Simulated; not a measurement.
Reactions of C2H7BF2Si (`C[SiH2]C(F)BF`).

Calculated with an electronic-structure code (gas phase, PBE0-D4/def2-TZVP geometries, no zero-point term in ΔE). CCSD(T)/CBS adds triple-zeta CCSD(T) − MP2 to the extrapolated MP2 energy (def2 sets, frozen cores). This one scheme is used for every species. DFT in def2-TZVPP. def2 core potentials past Kr. For Sn outer-core shells are correlated without core-valence functions, which leaves a few kJ/mol of doubt a bond. One conformer a species, not always the lowest.

| reaction | ωB97M-V (eV) | PBE0-D4 (eV) | CCSD(T)/CBS(def2) (eV) |
| --- | --- | --- | --- |
| `C[SiH2]C(F)BF` + `C[N](C)[AlH2]` → `C[SiH2][N](C)[AlH2]` + `CC(F)BF` | -1.00 | -0.94 | -1.04 |
| `C[SiH2]C(F)BF` + CH₃OH → `CO[SiH2]C` + `FBCF` | -1.00 | -0.94 | -1.02 |
| `C[SiH2]C(F)BF` + `C[CH2][AlH][SH]` → `C[SiH2][CH2][AlH][SH]` + `CC(F)BF` | -0.45 | -0.45 | -0.48 |
| `C[SiH2]C(F)BF` + `O[SiH2]O` → `O[SiH2]OBF` + `C[SiH2]CF` | -1.38 | -1.35 | -1.40 |
| `C[SiH2]C(F)BF` + `NC=O` → `C[SiH2]N` + `O=CC(F)BF` | 0.05 | 0.15 | -0.02 |
| `C[SiH2]C(F)BF` + `[BH2][SnH2][NH2]` → `[BH2][SnH2][BH]F` + `C[SiH2]C(N)F` | 0.51 | 0.43 | 0.53 |

Largest T1 diagnostic: 0.016, for `NC=O`.

Wall times of runs on species here: PBE0-D4/def2-TZVP vibrational analysis (12 runs), 7 s to 6.4 min each. They ran on 2 to 4 threads of various AMD EPYC and Arm Neoverse processors (where recorded). Some shared hosts; development build.
